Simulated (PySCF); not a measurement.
This PySCF input asks for the NMR shieldings of SMILES CC(C)[O][Ga]1[S]C=C[S]1, C5H9GaOS2; the geometry comes from GFN2-xTB.

```python
import basis_set_exchange as bse
import numpy as np
from pyscf import gto, dft
from pyscf.prop import nmr

atoms = """
C    -2.231273    0.839742   -1.144547
C    -1.915270   -0.562133   -0.634938
C    -2.033655   -0.630331    0.883838
O    -0.622972   -0.954651   -1.053849
Ga    1.005060   -0.421498   -0.734675
S     2.785412   -1.107983   -1.930815
C     3.871210   -0.123419   -0.951707
C     3.567853    0.667648    0.077855
S     1.983180    0.969072    0.774984
H    -1.535763    1.548482   -0.688100
H    -3.249723    1.121795   -0.890550
H    -2.108144    0.874787   -2.225149
H    -2.605800   -1.285178   -1.092765
H    -1.320313    0.067927    1.327974
H    -1.800942   -1.635846    1.229015
H    -3.039032   -0.366509    1.200975
H     4.896207   -0.210991   -1.274816
H     4.345205    1.215403    0.586092
"""
names = dict.fromkeys(["C", "O", "Ga", "S", "H"], "pcSseg-1")
basis = {el: gto.basis.parse(bse.get_basis(n, elements=[el], fmt="nwchem")) for el, n in names.items()}
mol = gto.M(atom=atoms, basis=basis, charge=0, verbose=0)
mf = dft.RKS(mol, xc="PBE0")
mf.grids.level = 2
mf.grids.alignment = dft.numint.BLKSIZE   # the property module wants whole blocks of grid points
mf.conv_tol = 1e-9
mf.kernel()

calc = nmr.RKS(mf)   # GIAO
C = mf.mo_coeff
Co = C[:, mf.mo_occ > 0]
resp = mf.gen_response(singlet=True, hermi=2)
def vind(x):   # induced exchange potential for any number of trial vectors
    d = np.einsum("pi,xij,qj->xpq", C, 2 * x.reshape(-1, C.shape[1], Co.shape[1]), Co, optimize=True)
    return np.einsum("xpq,pi,qj->xij", resp(d - d.transpose(0, 2, 1)), C, Co, optimize=True).ravel()
mo1, _ = nmr.rhf.solve_mo1(calc, with_cphf=vind)
sigma = calc.kernel(mo1)
for i, s in enumerate(sigma):   # ppm
    w = np.linalg.eigvalsh((s + s.T) / 2)
    print("%2d %-2s iso %8.1f  s11 %8.1f  s22 %8.1f  s33 %8.1f" % (i, mol.atom_pure_symbol(i), w.mean(), *w))
```

**Question.** What are the results?

**Answer.** 
```
 0 C  iso    154.7  s11    131.8  s22    147.8  s33    184.4
 1 C  iso    111.9  s11     83.1  s22     94.9  s33    157.7
 2 C  iso    155.6  s11    134.3  s22    148.1  s33    184.2
 3 O  iso    190.1  s11     99.5  s22    225.5  s33    245.4
 4 Ga iso   1342.9  s11   1165.0  s22   1330.0  s33   1533.6
 5 S  iso    518.6  s11    355.2  s22    508.1  s33    692.5
 6 C  iso     60.0  s11    -38.7  s22     74.2  s33    144.5
 7 C  iso     60.7  s11    -36.7  s22     77.9  s33    140.8
 8 S  iso    505.2  s11    333.5  s22    496.1  s33    686.1
 9 H  iso     30.7  s11     27.3  s22     31.8  s33     32.9
10 H  iso     30.4  s11     26.1  s22     27.5  s33     37.7
11 H  iso     29.9  s11     26.2  s22     27.9  s33     35.7
12 H  iso     27.1  s11     23.1  s22     25.6  s33     32.6
13 H  iso     30.6  s11     26.7  s22     31.9  s33     33.3
14 H  iso     30.0  s11     26.4  s22     27.7  s33     35.7
15 H  iso     30.4  s11     26.0  s22     27.6  s33     37.6
16 H  iso     25.1  s11     19.8  s22     26.5  s33     29.0
17 H  iso     25.1  s11     19.7  s22     26.5  s33     29.2
```

These numbers come from an equivalent density-fitted implementation of the same equations, which agrees with the script to about 0.01 ppm for H and up to a few tenths of a ppm for heavy atoms, so last digits may differ.

Relativistic effects, spin–orbit coupling among them, are left out; they matter for Ga and for the light atoms bonded to it.

Size and cost of the density-fitted run: 236 basis functions, 2 min wall time on 1 thread of an Arm Neoverse N1, shared host; peak memory 1.1 GiB.
